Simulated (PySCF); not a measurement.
17O chemical shifts

Theory: coordinates at the GFN2-xTB level, shieldings: GIAO PBE0/pcSseg-1, in PySCF (equivalent nuclei averaged, no relativistic terms, no solvent, one computed conformer).

Shieldings were converted by a linear fit to measured shifts: 17O: δ = 266.70 − 0.911σ (rms 10.7 ppm, 155 shifts, 12.2 ppm with the 3 outliers that the fit left out vs liquid water, solution or neat liquid). Occasional misses reach two or three times the rms, and more in compound classes unlike the fitted ones.

Problem. Give the 17O shifts of `CO[SiH2]OC`, `C=CS[C@@H](C)C[S@](C)=O`, `c1coc(-c2cocn2)c1`, `C[C@@H](O)C(=O)OC(C)(C)C`.

Solution. 
```json
{"compound": "CO[SiH2]OC", "environment": "oxygen bonded to C, Si (×2)", "δ (ppm)": "-23.4"}
{"compound": "C=CS[C@@H](C)C[S@](C)=O", "environment": "S=O oxygen", "δ (ppm)": "7.1"}
{"compound": "[cH:1]1[cH:2][o:3][c:4](-[c:5]2[cH:6][o:7][cH:8][n:9]2)[cH:10]1", "environment": "O7: aromatic ring oxygen", "δ (ppm)": "251.5"}
{"compound": "[cH:1]1[cH:2][o:3][c:4](-[c:5]2[cH:6][o:7][cH:8][n:9]2)[cH:10]1", "environment": "O3: aromatic ring oxygen", "δ (ppm)": "223.7"}
{"compound": "[CH3:1][C@@H:2]([OH:3])[C:4](=[O:5])[O:6][C:7]([CH3:8])([CH3:9])[CH3:10]", "environment": "O5: ester carbonyl oxygen", "δ (ppm)": "330.5"}
{"compound": "[CH3:1][C@@H:2]([OH:3])[C:4](=[O:5])[O:6][C:7]([CH3:8])([CH3:9])[CH3:10]", "environment": "O6: ester alkoxy oxygen", "δ (ppm)": "175.0"}
{"compound": "[CH3:1][C@@H:2]([OH:3])[C:4](=[O:5])[O:6][C:7]([CH3:8])([CH3:9])[CH3:10]", "environment": "O3: alcohol oxygen", "δ (ppm)": "-2.5"}
```

Problem. Order these by 17O shift, lowest first.
A. CC(C)(C)CC(F)(F)C(=O)Cl
B. O=C1C=C(F)[SiH2]C1
C. COC[C@@H]1CCSSC1
D. C[P@@]1(=O)CCC[C@@H]1[SiH3]

Solution. C (-20.1 ppm, ether oxygen), D (69.1 ppm, P=O oxygen), A (514.9 ppm, carbonyl oxygen), B (565.5 ppm, ketone oxygen).

Timing: 8 timed runs behind this (PBE0/pcSseg-1 NMR shielding; inputs of 12 to 24 atoms) took 10 s to 1.9 min of wall time each (median 46 s), on one thread of various AMD EPYC, Arm Neoverse and Intel Xeon processors (where recorded). Some hosts were shared with other jobs, which can slow a run.
